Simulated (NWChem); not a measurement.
System: InNH4Cl2; SMILES of its parts N.[Cl][InH][Cl]

Input file for NWChem:

```
start job
memory heap 200 mb stack 900 mb global 1100 mb
geometry units angstroms noautoz
  In    -0.154486    -0.003109     0.522777
  H     -0.584188    -0.146200     2.174398
  Cl     0.548255     2.074607    -0.401027
  Cl     0.742683    -1.845855    -0.687322
  N     -2.053085    -0.001280    -0.823146
  H     -2.011168     0.869600    -1.356437
  H     -2.976204    -0.079507    -0.397193
  H     -1.925954    -0.778640    -1.474440
end
basis spherical
  * library def2-svp
end
ecp
  In library def2-ecp
end
dft
  xc r2scan
  iterations 200
  vectors input hcore
end
task dft gradient
```

NWChem printed, in part:

```
             Northwest Computational Chemistry Package (NWChem) 7.3.0
             --------------------------------------------------------

 C1  symmetry detected

                             Geometry "geometry" -> ""
                             -------------------------

 Output coordinates in angstroms (scale by  1.889725989 to convert to a.u.)

  No.       Tag          Charge          X              Y              Z
 ---- ---------------- ---------- -------------- -------------- --------------
    1 In                  49.0000    -0.13772740     0.00037790     0.50824847
    2 H                    1.0000    -0.76655235    -0.00070105     2.10121702
    3 Cl                  17.0000     0.78689816     1.96832406    -0.45943845
    4 Cl                  17.0000     0.78868763    -1.96738240    -0.45851894
    5 N                    7.0000    -1.86124683    -0.00306287    -1.05561188
    6 H                    1.0000    -1.70693428     0.82351439    -1.63659893
    7 H                    1.0000    -2.83108381    -0.00476615    -0.74078265
    8 H                    1.0000    -1.70301751    -0.83113239    -1.63345189

 Effective nuclear repulsion energy (a.u.)     600.7060240592

                                 NWChem DFT Module
                                 -----------------

 Summary of "ao basis" -> "ao basis" (spherical)
 ------------------------------------------------------------------------------
       Tag                 Description            Shells   Functions and Types
 ---------------- ------------------------------  ------  ---------------------
 In                         def2-svp                10       26   4s4p2d
 H                          def2-svp                 3        5   2s1p
 Cl                         def2-svp                 8       18   4s3p1d
 N                          def2-svp                 6       14   3s2p1d

            General Information
            -------------------
          SCF calculation type: DFT
          Wavefunction type:  closed shell.
          No. of atoms     :     8
          No. of electrons :    66
           Alpha electrons :    33
            Beta electrons :    33
          Charge           :     0
          Spin multiplicity:     1
          Use of symmetry is: off; symmetry adaption is: off
          Maximum number of iterations: 200
          AO basis - number of functions:    96
                     number of shells:    44
          Convergence on energy requested:  1.00D-06
          Convergence on density requested:  1.00D-05
          Convergence on gradient requested:  5.00D-04

              XC Information
              --------------
                      r^2SCAN Method XC Functional
               r^2SCAN metaGGA Exchange Functional  1.000
                     r^2SCAN Correlation Potential  1.000

             Grid Information
             ----------------
          Grid used for XC integration:  medium
          Radial quadrature: Mura-Knowles
          Angular quadrature: Lebedev.
          Tag              B.-S. Rad. Rad. Pts. Rad. Cut. Ang. Pts.
          ---              ---------- --------- --------- ---------
          In                  1.55      123          10.0       590
          H                   0.35       45          11.0       434
          Cl                  1.00       88          11.0       590
          N                   0.65       49          10.0       434
          Grid pruning is: on
          Number of quadrature shells:   528
          Spatial weights used:  Erf1

      Non-variational initial energy
      ------------------------------

 Total energy =     320.173405
 1-e energy   =       0.000000
 2-e energy   =       0.000000
 HOMO         =     -18.344171
 LUMO         =     -18.251682

   convergence    iter        energy       DeltaE   RMS-Dens  Diis-err
 ---------------- ----- ----------------- --------- --------- ---------
 d= 0,ls=0.0,diis     1  -1132.8201059655 -1.45D+03  5.94D-01  3.30D+02
 d= 0,ls=0.0,diis     2  -1016.2109197150  1.17D+02  5.72D-01  4.71D+02
 d= 0,ls=0.0,diis     3  -1144.5997521570 -1.28D+02  4.35D-01  3.06D+01
 d= 0,ls=0.0,diis     4  -1032.3096442809  1.12D+02  2.59D-02  4.83D+02
 d= 0,ls=0.0,diis     5  -1037.5950398240 -5.29D+00  5.67D-04  5.32D+02
 d= 0,ls=0.0,diis     6  -1037.4644116349  1.31D-01  8.86D-03  5.31D+02
 d= 0,ls=0.0,diis     7  -1039.8909463452 -2.43D+00  2.51D-03  5.59D+02
 d= 0,ls=0.0,diis     8  -1039.5364507940  3.54D-01  3.05D-03  5.54D+02
 d= 0,ls=0.0,diis     9  -1039.8918107483 -3.55D-01  5.16D-03  5.60D+02
 d= 0,ls=0.0,diis    10  -1040.5211427871 -6.29D-01  1.40D-03  5.73D+02
 d= 0,ls=0.0,diis    11  -1040.6469470407 -1.26D-01  8.70D-03  5.75D+02
 d= 0,ls=0.0,diis    12  -1041.1109550252 -4.64D-01  2.34D-02  5.86D+02
 d= 0,ls=0.0,diis    13  -1036.8104903207  4.30D+00  4.35D-01  5.27D+02
 d= 0,ls=0.0,diis    14  -1134.3345732661 -9.75D+01  1.58D-01  1.19D+02
 d= 0,ls=0.0,diis    15  -1163.7176245021 -2.94D+01  8.19D-02  2.27D+01
 d= 0,ls=0.0,diis    16  -1164.5154339023 -7.98D-01  5.56D-02  1.26D+01
 d= 0,ls=0.0,diis    17  -1166.9980099868 -2.48D+00  1.07D-02  3.76D+00
 d= 0,ls=0.0,diis    18  -1167.4262367511 -4.28D-01  5.79D-03  2.30D-01
  Resetting Diis
 d= 0,ls=0.0,diis    19  -1167.4661948094 -4.00D-02  1.81D-03  2.13D-02
 d= 0,ls=0.0,diis    20  -1167.4684178002 -2.22D-03  1.66D-03  4.42D-03
 d= 0,ls=0.0,diis    21  -1167.4678431078  5.75D-04  9.50D-04  8.31D-03
 d= 0,ls=0.0,diis    22  -1167.4691643643 -1.32D-03  8.46D-05  6.73D-05
 d= 0,ls=0.0,diis    23  -1167.4691743990 -1.00D-05  1.04D-05  6.88D-07
 d= 0,ls=0.0,diis    24  -1167.4691744775 -7.84D-08  3.59D-06  1.13D-07

         Total DFT energy =    -1167.469174477479
      One electron energy =    -2322.101271354883
           Coulomb energy =      916.133616256473
    Exchange-Corr. energy =      -81.674924083909
 Nuclear repulsion energy =      320.173404704839

 Numeric. integr. density =       65.999997281657

                       DFT Final Molecular Orbital Analysis
                       ------------------------------------

 Vector   31  Occ=2.000000D+00  E=-2.611326D-01
              MO Center=  7.6D-01, -3.6D-03, -4.5D-01, r^2= 4.9D+00
   Bfn.  Coefficient  Atom+Function         Bfn.  Coefficient  Atom+Function
  ----- ------------  ---------------      ----- ------------  ---------------
    42      0.344367  3 Cl px                60     -0.345761  4 Cl px
    44      0.311796  3 Cl pz                62     -0.311669  4 Cl pz
    39      0.241524  3 Cl px                57     -0.242513  4 Cl px
    41      0.221164  3 Cl pz                59     -0.221057  4 Cl pz
    36      0.142836  3 Cl px                54     -0.143422  4 Cl px

 Vector   32  Occ=2.000000D+00  E=-2.563853D-01
              MO Center=  5.7D-01,  4.4D-02, -1.5D-01, r^2= 5.3D+00
   Bfn.  Coefficient  Atom+Function         Bfn.  Coefficient  Atom+Function
  ----- ------------  ---------------      ----- ------------  ---------------
    44      0.382077  3 Cl pz                62      0.375509  4 Cl pz
    41      0.277104  3 Cl pz                59      0.272428  4 Cl pz
    28     -0.213653  2 H  s                 27     -0.167552  2 H  s
    42     -0.165139  3 Cl px                38      0.162739  3 Cl pz
    56      0.159987  4 Cl pz                60     -0.158017  4 Cl px

 Vector   33  Occ=2.000000D+00  E=-2.557076D-01
              MO Center=  7.6D-01, -4.6D-02, -4.3D-01, r^2= 5.0D+00
   Bfn.  Coefficient  Atom+Function         Bfn.  Coefficient  Atom+Function
  ----- ------------  ---------------      ----- ------------  ---------------
    61      0.347507  4 Cl py                43      0.344027  3 Cl py
    58      0.248721  4 Cl py                40      0.246195  3 Cl py
    62     -0.238458  4 Cl pz                44      0.226453  3 Cl pz
    60      0.214127  4 Cl px                42     -0.209136  3 Cl px
    59     -0.169329  4 Cl pz                41      0.160629  3 Cl pz

 Vector   34  Occ=0.000000D+00  E=-4.273687D-02
              MO Center=  1.6D-01,  1.4D-03,  4.9D-01, r^2= 4.5D+00
   Bfn.  Coefficient  Atom+Function         Bfn.  Coefficient  Atom+Function
  ----- ------------  ---------------      ----- ------------  ---------------
     3      0.835275  1 In s                  4      0.559557  1 In s
    28     -0.482164  2 H  s                  1     -0.400672  1 In s
    43      0.330237  3 Cl py                61     -0.329935  4 Cl py
    70     -0.266268  5 N  s                 27     -0.255269  2 H  s
    35     -0.190704  3 Cl s                 53     -0.190196  4 Cl s

[...]

                         DFT ENERGY GRADIENTS

    atom               coordinates                        gradient
                 x          y          z           x          y          z
   1 In     -0.260267   0.000714   0.960450    0.000847   0.000005  -0.001574
   2 H      -1.448574  -0.001325   3.970724   -0.000181  -0.000018   0.000455
   3 Cl      1.487022   3.719593  -0.868213   -0.000399  -0.000672   0.000496
   4 Cl      1.490404  -3.717814  -0.866475   -0.000417   0.000683   0.000506
   5 N      -3.517246  -0.005788  -1.994817   -0.001059   0.000002  -0.001572
   6 H      -3.225638   1.556217  -3.092724   -0.000018  -0.000886   0.000818
   7 H      -5.349973  -0.009007  -1.399876    0.001233  -0.000001   0.000033
   8 H      -3.218236  -1.570612  -3.086776   -0.000007   0.000885   0.000837
```

Level: r2SCAN/def2-SVP with def2 effective core potentials on In. Coordinates come from a PBE0/def2-SVP optimisation. No frequency run checked for a minimum. def2 effective core potentials on In; no spin-orbit coupling.
